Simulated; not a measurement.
Program: an electronic-structure code.

input.yaml

```yaml
crystal:
  periodic: [false, false, false]
  atoms:
    - { symbol: Ga, position_ang: [0.066985, -0.08137, 0.01631] }
    - { symbol: Cl, position_ang: [-0.097823, -0.56643, 2.149843] }
    - { symbol: H, position_ang: [1.443334, 0.146427, -0.644092] }
    - { symbol: O, position_ang: [-1.418996, -0.384698, -0.904285] }
    - { symbol: H, position_ang: [-2.179234, -0.626603, -0.364758] }
    - { symbol: Br, position_ang: [-0.300575, 2.747035, 0.898797] }
    - { symbol: H, position_ang: [-0.297191, 1.92934, 2.078485] }
basis:
  gaussian: { orbitals: def2-SVP }
hamiltonian:
  xc: pbe0
  dispersion: d4
neb:
  order_check: false
  images: 0
  f_tol: 0.05
  max_iterations: 8
  climbing: false
  final_atoms:
    - { symbol: Ga, position_ang: [-0.10843829, 0.51888747, -0.19649318] }
    - { symbol: Cl, position_ang: [-0.00859148, -0.0876179, 2.52630694] }
    - { symbol: H, position_ang: [1.24837466, -0.13011438, -0.58239023] }
    - { symbol: O, position_ang: [-1.73806302, -0.08919622, -0.57504618] }
    - { symbol: H, position_ang: [-1.75682616, -0.99960056, -0.8880453] }
    - { symbol: Br, position_ang: [-0.2187395, 2.7515186, 0.43398598] }
    - { symbol: H, position_ang: [-0.20121621, 1.19982399, 2.51198197] }
  initial_path:
    images:
      - { positions_ang: [[0.066985, -0.08137, 0.01631], [-0.097823, -0.56643, 2.149843], [1.443334, 0.146427, -0.644092], [-1.418996, -0.384698, -0.904285], [-2.179234, -0.626603, -0.364758], [-0.300575, 2.747035, 0.898797], [-0.297191, 1.92934, 2.078485]] }
      - { positions_ang: [[0.03584189, -0.04004997, 0.00957477], [-0.05108913, -0.27844753, 2.37132676], [1.40516836, 0.07726241, -0.71076035], [-1.48061132, -0.19846219, -0.90091009], [-2.11303592, -0.74416926, -0.52642199], [-0.32829985, 2.65366674, 0.87495949], [-0.25147402, 1.69390079, 2.11253142]] }
      - { positions_ang: [[0.00469877, 0.00127006, 0.00283953], [-0.00435527, 0.00953495, 2.59281052], [1.36700272, 0.00809782, -0.7774287], [-1.54222664, -0.01222637, -0.89753518], [-2.04683784, -0.86173553, -0.68808599], [-0.35602471, 2.56029848, 0.85112197], [-0.20575703, 1.45846159, 2.14657783]] }
      - { positions_ang: [[-0.05186976, 0.26007876, -0.09682682], [-0.00647337, -0.03904148, 2.55955873], [1.30768869, -0.06100828, -0.67990946], [-1.64014483, -0.05071129, -0.73629068], [-1.901832, -0.93066804, -0.78806564], [-0.2873821, 2.65590854, 0.64255398], [-0.20348662, 1.32914279, 2.3292799]] }
      - { positions_ang: [[-0.10843829, 0.51888747, -0.19649318], [-0.00859148, -0.0876179, 2.52630694], [1.24837466, -0.13011438, -0.58239023], [-1.73806302, -0.08919622, -0.57504618], [-1.75682616, -0.99960056, -0.8880453], [-0.2187395, 2.7515186, 0.43398598], [-0.20121621, 1.19982399, 2.51198197]] }
```

Run as:

```bash
$ dft run input.yaml --threads 4 --pin off --max-ram 5120MiB --backend cpu --events-out ev --progress --plain --runs-dir out
```

**Question.** What does the program answer?

**Answer.** The input was rejected before any iteration.

```
Error: 2 input errors — fix all and re-run
  1. invalid value for `neb.images`: must be ≥ 1; got 0
  2. invalid value for `neb.initial_path`: its number of entries is 5 where neb.images is 0 — a listed band holds both endpoints and every movable image in path order, neb.images + 2 = 2 entries, and is never re-spaced: set neb.images to 3, or list 2 entries
```

Cost: the PBE0-D4/def2-SVP path search behind this (7 atoms in its input) lasted 0.02 s of wall time on 4 threads of Intel Xeon Platinum 8488C (Sapphire Rapids). The host was shared, and the program was a development build.
